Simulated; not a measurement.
Reactions of `N[SiH]([SiH3])O[SiH3]`.

Program: an electronic-structure code. Geometries: PBE0-D4/def2-TZVP. ΔE: electronic, gas phase. CCSD(T)/CBS is the MP2 limit (def2-TZVPP, def2-QZVPP) plus CCSD(T) − MP2 in def2-TZVPP, frozen cores. This one scheme is used for every species. Functionals use def2-TZVPP. B3LYP here is the variant with VWN-RPA as its local correlation; programs differ in this. For Br, Ga, Ge outer-core shells are correlated without core-valence functions, which leaves a few kJ/mol of doubt a bond. Scalar relativity is left out up to krypton. One conformer a species, not always the lowest.

```
                                                                                       reaction  r2SCAN-D4 (kJ/mol)  B3LYP-D4 (kJ/mol)  ωB97X-V (kJ/mol)
               `N[SiH]([SiH3])O[SiH3]` + `COC(=O)CCO` → `N[Si](O)([SiH3])O[SiH3]` + `CCC(=O)OC`                -193               -190              -186
                             `N[SiH]([SiH3])O[SiH3]` + `FCS` → `N[SiH2]O[SiH3]` + `FC([SiH3])S`                  13                 13                11
                                `N[SiH]([SiH3])O[SiH3]` + `CC` → `CC[SiH](N)[SiH3]` + `O[SiH3]`                 132                137               132
`N[SiH]([SiH3])O[SiH3]` + `[OH][Al]([OH])[Br]` → `N[SiH]([SiH3])Br` + `[OH][Al]([OH])[O][SiH3]`                  15                 15                16
`N[SiH]([SiH3])O[SiH3]` + `F[Si](F)([SiH3])Cl` → `N[SiH]([SiH3])[SiH3]` + `F[Si](F)(Cl)O[SiH3]`                 -15                -10               -12
                           `N[SiH]([SiH3])O[SiH3]` + `C=NCS` → `C=NCS[SiH3]` + `N[SiH2]O[SiH3]`                 -62                -61               -62
             `N[SiH]([SiH3])O[SiH3]` + `[GaH2][GeH3]` → `[SiH3][GeH2][GaH2]` + `N[SiH2]O[SiH3]`                 -30                -29               -28
             `N[SiH]([SiH3])O[SiH3]` + `S[CH2][GeH3]` → `[SiH3]S[CH2][GeH3]` + `N[SiH2]O[SiH3]`                 -59                -58               -59
                  `N[SiH]([SiH3])O[SiH3]` + `BB[SiH2]F` → `F[SiH2]B[SiH3]` + `BO[SiH](N)[SiH3]`                  -6                 -7               -11
                       `N[SiH]([SiH3])O[SiH3]` + `CCB(O)S` → `CCB(S)O[SiH3]` + `N[SiH2]O[SiH3]`                 -84                -91               -89
```

Give the CCSD(T)/CBS values in the same order. (An estimate is asked.)

The program gave: -195, 8, 131, 14, -16, -66, -35, -63, -12, -94 kJ/mol.

Largest T1 diagnostic: 0.014, for `BB[SiH2]F`.

Wall times of runs on species here (6 to 16 atoms): PBE0-D4/def2-TZVPP single point (27 runs), 0.65 to 8 s each on 2 to 4 threads, plus one NVIDIA H100 GPU for 5 of the runs; wB97X-V/def2-TZVPP single point (27 runs), 2 to 17 s each on 2 to 4 threads, plus one NVIDIA H100 GPU for 5 of the runs; PBE0-D4/def2-TZVP relaxation (27 runs), 2.7 to 69 s each on 2 to 4 threads, plus one NVIDIA H100 GPU for 8 of the runs; CCSD(T)/def2-QZVPP single point (2 runs), 27 s to 4.8 min each on 2 threads, plus one NVIDIA H100 GPU for one of the runs. They ran on various AMD EPYC, Arm Neoverse and Intel Xeon processors (where recorded). Some hosts and some GPUs were shared with other jobs. The program was a development build.
